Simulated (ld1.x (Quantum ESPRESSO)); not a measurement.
# PBE PAW dataset for Cr, fully relativistic all-electron reference.

- Element: Cr (Z = 24)
- Generator: ld1.x (Quantum ESPRESSO) 7.5
- Type: PAW
- Functional: PBE
- Relativity: fully relativistic
- Frozen core: [Ne]
- Valence charge: 14
- Reference configuration: 3s2 3p6 3d4 4s0 4p0 (charge +2)
- Partial waves: 3s (bound): rcut 1.20, rcutus 1.40 bohr; 4s (bound, empty): rcut 1.20, rcutus 1.40 bohr; 3p (bound): rcut 1.40, rcutus 1.55 bohr; 4p (bound, empty): rcut 1.40, rcutus 1.55 bohr; 3d (bound): rcut 1.80, rcutus 1.90 bohr; 3d channel at -1.35 Ry: rcut 1.80, rcutus 1.90 bohr; 4f channel at 0.1 Ry: rcut 1.65, rcutus 2.15 bohr; 4f channel at 1.45 Ry: rcut 1.65, rcutus 2.15 bohr
- Local potential: all-electron potential smoothed inside 1.95 bohr (lloc = -1)
- Core correction: Bessel-smoothed model core, default radius (core density twice the valence density)
- Augmentation charge: BESSEL, radius 0.95 bohr

Open shells are filled in proportion to 2j + 1 (rel_dist='average').

All-electron outer shells of the reference configuration (PBE, scalar-relativistic, ld1.x):

| shell | level (eV) | outermost node (bohr) | outermost maximum (bohr) |
| --- | --- | --- | --- |
| 2p | -582.16 | – | 0.20 |
| 3s | -95.15 | 0.36 | 0.78 |
| 3p | -66.46 | 0.33 | 0.80 |
| 3d | -22.86 | – | 0.82 |
| 4s | -18.64 | 1.10 | 2.36 |
| 4p | -13.45 | 1.20 | 2.78 |

Task: Is a potential produced?

Result: No. ld1.x (Quantum ESPRESSO) 7.5 stopped with "compute_chi: n is too large": near the origin the numerical χ = (ε − T − V_loc)φ did not join its small-r series within 0.05 bohr.

Timing: the run behind this lasted 0.69 s of wall time on one thread (processor not recorded).
